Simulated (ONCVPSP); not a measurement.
# Scattering properties, ONCV potential for rubidium (Rb)

Rb, optimised norm-conserving Vanderbilt (ONCV), made with ONCVPSP 4.0.1 (PBE, scalar-relativistic). Core [Kr], reference 5s1. Waves: 5s: rc 4.00 bohr, ncon 5, nbas 9, qcut 2 1/bohr, 1 projector; p scattering state at 0.41 Ha: rc 3.90 bohr, ncon 4, nbas 7, qcut 1.9 1/bohr, 1 projector; d scattering state at 0.04 Ha: rc 3.65 bohr, ncon 4, nbas 8, qcut 2.4 1/bohr, 1 projector. Local part: polynomial inside 2.80 bohr (lpopt 5, dvloc0 4 Ha). Core correction: polynomial model core, fcfact 0.5.

The phase is arctan(r·R′/R) of the radial function R(r), unwrapped; energies in Ha, scanned from -2 to 5 Ha. A pole is an energy at which the radial function vanishes at the test radius. The pseudo phase is shifted by a multiple of π to meet the all-electron one at the reference energy, and phase errors are pseudo minus all-electron; the curves can meet again beyond the range given. Levels narrower than the energy grid can be missing from the lists of poles. Where the grid stepped over a known ghost or core level, its pole and its step of π were put in at the level’s energy.

For each channel, where are the poles, and over which energies does the pseudopotential scatter like the atom?

```json
{"channel": "s", "radius (bohr)": "4.05", "reference energy (Ha)": "-0.08", "poles, all-electron": "-1.17, 0.42, 2.24, 4.87", "poles, pseudo": "0.40, 2.31, 3.56", "unbroken range about the reference energy with phases within 0.05 rad": "-1.1 to 0.9", "phase error 1 Ha above the reference energy (rad)": "-0.050"}
{"channel": "p", "radius (bohr)": "3.95", "reference energy (Ha)": "0.41", "poles, all-electron": "-0.57, 0.79, 2.79", "poles, pseudo": "0.77, 2.71, 4.91", "unbroken range about the reference energy with phases within 0.05 rad": "0.2 to 1.1", "phase error 1 Ha above the reference energy (rad)": "-0.711"}
{"channel": "d", "radius (bohr)": "3.70", "reference energy (Ha)": "0.04", "poles, all-electron": "0.29, 1.72, 4.09", "poles, pseudo": "0.31, 2.62", "unbroken range about the reference energy with phases within 0.05 rad": "below 0.4", "phase error 1 Ha above the reference energy (rad)": "+0.950"}
```

Phases in the d channel:

| E (Ha) | all-electron | pseudo |
| --- | --- | --- |
| -1.98 | 1.415 | 1.415 |
| -1.62 | 1.396 | 1.396 |
| -1.26 | 1.368 | 1.369 |
| -0.90 | 1.322 | 1.323 |
| -0.54 | 1.226 | 1.229 |
| -0.18 | 0.809 | 0.822 |
| 0.18 | -1.400 | -1.390 |
| 0.54 | -1.900 | -1.777 |
| 0.90 | -4.047 | -2.502 |
| 1.26 | -4.564 | -4.243 |
| 1.62 | -4.688 | -4.531 |
| 1.98 | -4.774 | -4.627 |
| 2.34 | -4.916 | -4.681 |
| 2.70 | -6.144 | -4.721 |
| 3.06 | -7.622 | -4.759 |
| 3.42 | -7.761 | -4.806 |
| 3.78 | -7.819 | -4.891 |
| 4.14 | -7.859 | -5.200 |
| 4.50 | -7.900 | -7.260 |
| 4.86 | -7.959 | -7.667 |

Run time: the ONCVPSP run behind this took 2.6 s of wall time on one thread (processor not recorded).
